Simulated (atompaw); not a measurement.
Cutoff test, francium, PAW (atompaw)

| Quantity | Value |
| --- | --- |
| Element | Fr (Z = 87) |
| Generator | atompaw 4.2.0.5 |
| Type | PAW |
| Functional | PBE |
| Relativity | scalar-relativistic |
| Frozen core | [Xe] 4f14 5d10 |
| Valence charge | 9 |
| Reference configuration | 6s2 6p6 6d1 7s0 7p0 |
| Partial waves | 6s (bound): rc 2.75 bohr; 7s (bound, empty): rc 2.65 bohr; 6p (bound): rc 3.00 bohr; 7p (bound, empty): rc 3.00 bohr; 6d (bound): rc 3.00 bohr; 6d channel at 2.4 Ry: rc 3.00 bohr |
| Local potential | bessel scheme, radius 2.70 bohr |
| Core correction | smooth core density matched at 2.45 bohr |
| Augmentation charge | besselshape compensation charge, radius 2.30 bohr; PAW radius 3.00 bohr; waves and projectors: custom polynom vanderbiltortho |

The pseudo-atom Hamiltonian at the reference potential is diagonalised in spherical Bessel functions j_l(qr) that vanish at 20 bohr, with q² up to the cutoff. All-electron valence levels (Ry): 6s -2.1360, 7s -0.1851, 6p -0.9417, 7p -0.0711, 6d -0.0448.

**Question.** How do the lowest levels (Ry) of each channel move with the cutoff, and are there ghosts?

**Answer.**

```tsv
cutoff (Ry)	s #1	s #2	s #3	p #1	p #2	p #3	d #1	d #2	f #1	Σ f·Δε (mRy)
8	-2.1357	-0.1850	-0.0201	-0.9414	-0.0702	0.0387	-0.0440	0.0344	0.0490	2.9
10	-2.1358	-0.1850	-0.0201	-0.9414	-0.0702	0.0387	-0.0440	0.0344	0.0490	2.4
12	-2.1360	-0.1851	-0.0202	-0.9416	-0.0702	0.0387	-0.0440	0.0344	0.0490	1.1
15	-2.1360	-0.1851	-0.0202	-0.9417	-0.0702	0.0387	-0.0440	0.0344	0.0490	0.1
18	-2.1360	-0.1851	-0.0202	-0.9417	-0.0702	0.0387	-0.0440	0.0344	0.0490	0.1
21	-2.1360	-0.1851	-0.0202	-0.9417	-0.0702	0.0387	-0.0440	0.0344	0.0490	0.1
400	-2.1360	-0.1851	-0.0202	-0.9417	-0.0702	0.0387	-0.0440	0.0344	0.0490	0.0
```

Result: no extra level below or beside the all-electron valence levels (s, p, d, f tested); 10 mRy is reached at 8 Ry and 1 mRy at 15 Ry.

The atompaw run behind this took 31 s of wall time on one thread (processor not recorded).
